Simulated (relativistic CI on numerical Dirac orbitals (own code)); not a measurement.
Radial Dirac CI calculation of Po38+.

Command:

```sh
python run_levels.py task.json out
```

Input:

```
atom Po  Z=84  charge=38  electrons=46
nucleus A=209  rms_radius_fm=5.5628
hamiltonian dirac-coulomb  breit=off  qed=on  c_scale=1
orbitals kli  potential=per-configuration
slater_scale 1
correlation none
mixing on
grid step=0.0125 r_max=3.8
scf mixing=0.4 start=thomas-fermi max_iterations=150 tolerance=2e-08 node_fill=0.05
configurations
  [Kr] 4d10
end
```

Output:

```
SCF 1: [Kr] 4d10
 iter      energy (Ha)   residual   last orbital (Ha)
    1    -21310.665191   5.00e+00    -56.98388
    2    -21381.670822   2.39e+00    -62.89188
    3    -21401.037267   1.29e-01    -68.71739
    4    -21401.111306   5.42e-02    -68.81201
    5    -21401.126334   6.82e-03    -68.60553
    6    -21401.126755   5.67e-05    -68.56642
    7    -21401.126755   3.01e-05    -68.56646
    8    -21401.126761   6.96e-07    -68.56660
    9    -21401.126761   8.55e-08    -68.56660
   10    -21401.126761   8.44e-09    -68.56660
orbital energies (Ha): 3p3/2 -177.4187  3d3/2 -160.1505  3d5/2 -155.8180  4s -88.1094  4p1/2 -83.4073  4p3/2 -77.3392  4d3/2 -69.8086  4d5/2 -68.5666
configuration averages (Ha): Dirac-Coulomb, Breit, QED
  4d10                        -21401.126761    0.000000   18.658603
levels: no., configuration, term, J, E (cm-1), weight
   1 4d10                   1S   0                0.0  1.00
lowest total energy -21382.468159 Ha
end: converged
```

Against the reference input this run has: Breit term off, start potential thomas-fermi. The reference run ends at -21355.724520 Ha with Breit and QED terms.

Run time about 0.065 s of CPU on one thread of Intel Xeon Platinum 8488C (shared host).
